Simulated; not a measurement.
Input (MP2/def2-TZVP):

Input:
```yaml
crystal:
  periodic: [false, false, false]
  atoms:
    - {symbol: La, position_ang: [-0.00000000, -0.00000000, -0.30040732]}
    - {symbol: O, position_ang: [0.00000000, 0.00000000, 1.79613425]}
    - {symbol: H, position_ang: [0.00000000, 0.00000000, 2.75414332]}
basis:
  gaussian:
    orbitals: def2-TZVP
magnetization: {spin_polarized: false}
correlation: {method: mp2, electrons: outside_noble_gas}
relax: {f_tol: 0.003, max_steps: 100}
```

Output:

```
Functional definition: HF
these checks for a lower state are left out or cut short: cluster_reference
integrals: 0.02 GiB planned
665 factors; integrals over basis functions are off by at most 4.4e-4 eV
mean field: 0.11 GiB planned
mean field evaluation 1: about -2897.2391 eV, gradient 4.7e1 eV
mean field evaluation 2: about -2897.2400 eV, gradient 4.7e1 eV
mean field evaluation 4: about -2901.6139 eV, gradient 2.2e0 eV
mean field evaluation 8: about -2901.6698 eV, gradient 1.3e-1 eV
mean field -2901.67027362 eV, -106.6344157329 hartree, gradient 3.1e-6 eV, S^2 0.000000; 0 other end points of the search recorded, 0 dependent functions left out; unrestricted orbitals would lower it
5 core orbitals not correlated, not the lowest: weight in the atoms' cores, before any rotation towards them, 0.783 or more for the frozen orbitals, at most 0.176 for the correlated occupied ones
reference -2901.67027362 eV, -106.6344157329 hartree; 5, 5 occupied and 67, 67 virtual orbitals, 665 factors
densities: 0.10 GiB planned
second order -7.91385182 eV of doubles, -0.00000000 eV of singles
the calculation of the forces begins
relax step   1: F+E_penalty+E_count = -2909.58412545 eV  Δ(F+E_penalty+E_count) = +0.000e0 eV  max|allowed force component| = 4.131e-1 eV/Å  Δτ_max = 0.0000 Å  (42 SCF iters, accepted)
these checks for a lower state are left out or cut short: starts, cluster_reference, orbital_swaps, neighbouring_geometries, increment
integrals: 0.02 GiB planned
665 factors; integrals over basis functions are off by at most 4.5e-4 eV
mean field: 0.11 GiB planned
mean field evaluation 16: about -2901.6578 eV, gradient 1.8e0 eV
mean field -2901.66332585 eV, -106.6341604070 hartree, gradient 2.0e-6 eV, S^2 0.000000; 0 other end points of the search recorded, 0 dependent functions left out; unrestricted orbitals would lower it
5 core orbitals not correlated, not the lowest: weight in the atoms' cores, before any rotation towards them, 0.797 or more for the frozen orbitals, at most 0.168 for the correlated occupied ones
reference -2901.66332585 eV, -106.6341604070 hartree; 5, 5 occupied and 67, 67 virtual orbitals, 665 factors
densities: 0.10 GiB planned
second order -7.92373397 eV of doubles, -0.00000000 eV of singles
the calculation of the forces begins
relax step   2: F+E_penalty+E_count = -2909.58705982 eV  Δ(F+E_penalty+E_count) = -2.934e-3 eV  max|allowed force component| = 2.186e-1 eV/Å  Δτ_max = 0.0204 Å  (36 SCF iters, accepted)
these checks for a lower state are left out or cut short: starts, cluster_reference, orbital_swaps, neighbouring_geometries, increment
integrals: 0.02 GiB planned
665 factors; integrals over basis functions are off by at most 4.5e-4 eV
mean field: 0.11 GiB planned
mean field evaluation 32: about -2901.6672 eV, gradient 2.2e-6 eV
mean field -2901.66717959 eV, -106.6343020293 hartree, gradient 2.2e-6 eV, S^2 0.000000; 0 other end points of the search recorded, 0 dependent functions left out; unrestricted orbitals would lower it
5 core orbitals not correlated, not the lowest: weight in the atoms' cores, before any rotation towards them, 0.792 or more for the frozen orbitals, at most 0.171 for the correlated occupied ones
reference -2901.66717959 eV, -106.6343020293 hartree; 5, 5 occupied and 67, 67 virtual orbitals, 665 factors
densities: 0.10 GiB planned
second order -7.92100130 eV of doubles, -0.00000000 eV of singles
the calculation of the forces begins
relax step   3: F+E_penalty+E_count = -2909.58818089 eV  Δ(F+E_penalty+E_count) = -1.121e-3 eV  max|allowed force component| = 8.532e-3 eV/Å  Δτ_max = 0.0072 Å  (36 SCF iters, accepted)
these checks for a lower state are left out or cut short: starts, cluster_reference, orbital_swaps, neighbouring_geometries, increment
integrals: 0.02 GiB planned
665 factors; integrals over basis functions are off by at most 4.5e-4 eV
mean field: 0.11 GiB planned
mean field -2901.66694371 eV, -106.6342933608 hartree, gradient 3.5e-6 eV, S^2 0.000000; 0 other end points of the search recorded, 0 dependent functions left out; unrestricted orbitals would lower it
5 core orbitals not correlated, not the lowest: weight in the atoms' cores, before any rotation towards them, 0.792 or more for the frozen orbitals, at most 0.171 for the correlated occupied ones
reference -2901.66694371 eV, -106.6342933608 hartree; 5, 5 occupied and 67, 67 virtual orbitals, 665 factors
densities: 0.10 GiB planned
second order -7.92123867 eV of doubles, -0.00000000 eV of singles
the calculation of the forces begins
relax step   4: F+E_penalty+E_count = -2909.58818238 eV  Δ(F+E_penalty+E_count) = -1.488e-6 eV  max|allowed force component| = 1.771e-3 eV/Å  Δτ_max = 0.0002 Å  (27 SCF iters, accepted)
these checks for a lower state are left out or cut short: cluster_reference
integrals: 0.02 GiB planned
665 factors; integrals over basis functions are off by at most 4.5e-4 eV
mean field: 0.11 GiB planned
mean field -2901.66694371 eV, -106.6342933608 hartree, gradient 3.5e-6 eV, S^2 0.000000; 1 other end points of the search recorded, 0 dependent functions left out; unrestricted orbitals would lower it
5 core orbitals not correlated, not the lowest: weight in the atoms' cores, before any rotation towards them, 0.792 or more for the frozen orbitals, at most 0.171 for the correlated occupied ones
reference -2901.66694371 eV, -106.6342933608 hartree; 5, 5 occupied and 67, 67 virtual orbitals, 665 factors
densities: 0.10 GiB planned
second order -7.92123867 eV of doubles, -0.00000000 eV of singles
the calculation of the forces begins
Total energy: -2909.58818238 eV, -106.9253935128 hartree
Atom 0 at     0.000000     0.000000    -0.313899 Å, force     0.000000    -0.000000    -0.000018 eV/Å
Atom 1 at    -0.000000    -0.000000     1.802071 Å, force    -0.000000     0.000000    -0.001752 eV/Å
Atom 2 at     0.000000     0.000000     2.761698 Å, force    -0.000000    -0.000000     0.001771 eV/Å
Dipole moment:     0.000000    -0.000000     0.123186 e Å
Checks for a lower state left out: cluster_reference
```
